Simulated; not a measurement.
System: BO, charge 1, singlet. BO+ (parent SMILES [B]=O, singlet).
B3LYP-D3(BJ)/def2-TZVP minimum from the program:
```xyz
2

B      0.0000     0.0000    -0.7313
O      0.0000     0.0000     0.4571
```
Charge +1, spin multiplicity 1.

Total energies in cc-pVQZ, 8 correlated electrons, 2 frozen orbitals. Radicals and triplets start from unrestricted determinants; spin-orbit coupling is neglected. Correlated methods leave the cores frozen. No relativity. The T1 diagnostic of BO+ (parent SMILES [B]=O, singlet) reaches 0.056 in the sets run. The spin of BO+ (parent SMILES [B]=O, singlet) was assumed, and the state is the lowest solution found for it.

```
method    program  energy (Eh)  minus CCSDT(Q) (mEh)
--------  -------  -----------  --------------------
HF        unnamed    -99.07487                349.36
MP2       unnamed    -99.41220                 12.03
CCSD      unnamed    -99.40150                 22.74
CCSD(T)   unnamed    -99.42147                  2.77
CCSDT(Q)  unnamed    -99.42423                  0.00
```

Rough core times of the program's runs on a shared machine: CCSD(T) under 20 s, CCSDT(Q) 5 min.
